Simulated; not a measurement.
Trial structure: [InHCl3]−, start shape: trigonal monopyramidal, Cl at the apex.

```xyz
5

In    -0.0736    -0.1274    -0.5055
Cl    -0.0736    -0.1274     2.0222
Cl     2.4542    -0.1274    -0.5055
Cl    -1.3374     2.0617    -0.5055
H     -0.9697    -1.6795    -0.5055
```
Charge -1, spin multiplicity 1.

**Question.** Where does a relaxation with PBE0-D3(BJ)/def2-TZVPD with def2 ECPs, restricted take it?

**Answer.** After 6 energy evaluations the energy has fallen by 89.1 kJ/mol and the intended bonds are there, in a shape that is tetrahedral. The end point (C3v): minimum.

Final geometry:
```xyz
5

In    -0.0958    -0.1659    -0.0804
Cl    -0.1011    -0.1750     2.3273
Cl     2.2127    -0.0199    -0.7486
Cl    -1.1235     1.9063    -0.7487
H     -0.8924    -1.5456    -0.7494
```

Bonds are judged by distance (1.2 times the sum of covalent radii, 1.32 for bridging hydrogen, 1.5 where pieces are held stiffly; atoms across a flat four-ring of two O, N, S or halogen bridges, and doubly bridged s-block atoms, are not joined).
